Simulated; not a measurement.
Values are calculated unless marked as measured or tabulated.
Ionisation of Th+, [Rn] 6d1 7s2, to Th2+, [Rn] 5f1 6d1, under several functionals. Dirac Kohn-Sham, spin-unpolarised, spherical densities, finite nucleus; open shells fill j = l - 1/2 first; a radial shooting solver on a logarithmic mesh with Libxc functionals.

| functional | E(Th+) (hartree) | Exc (hartree) | IE (eV) | -e(HOMO) (eV) | <r> HOMO (bohr) | IE error (eV) |
|---|---|---|---|---|---|---|
| LDA (Slater exchange, Perdew-Zunger correlation) | -26508.4892 | -445.5572 | 12.136 | 9.986 | 2.796 | +0.036 |
| LDA (Slater exchange, Perdew-Wang correlation) | -26508.4762 | -445.5439 | 12.120 | 9.981 | 2.796 | +0.020 |
| BP86 | -26524.6205 | -461.8229 | 12.047 | 9.946 | 2.799 | -0.053 |
| RPBE | -26522.5826 | -459.7661 | 11.654 | 9.763 | 2.795 | -0.446 |
| OLYP | -26530.5447 | -467.9642 | 11.030 | 9.624 | 2.771 | -1.070 |
| PBEsol | -26515.2960 | -452.4154 | 11.819 | 9.851 | 2.796 | -0.281 |
| XLYP | -26524.4589 | -461.6538 | 12.050 | 9.631 | 2.808 | -0.050 |
| HCTH/407 | -26535.7760 | -473.3617 | 11.307 | 9.940 | 2.770 | -0.793 |

NIST Atomic Spectra Database: 12.1 eV (measured). Closest: LDA (Slater exchange, Perdew-Wang correlation). The Delta-SCF values span 1.11 eV, the total energies 27.30 hartree. The highest occupied level is 6d3/2. Spin polarisation and multiplet splitting are left out, so open shells lie too high by an amount that depends on their filling.

Beside tabulated values, note that spin-unpolarised runs miss the spin-polarisation part of the exchange energy of open shells.

Time and hardware: 16 timed runs behind this took 0.25 to 0.29 s of wall time each (median 0.26 s), on one thread of Arm Neoverse N1. The hosts were shared, so the times are rough.
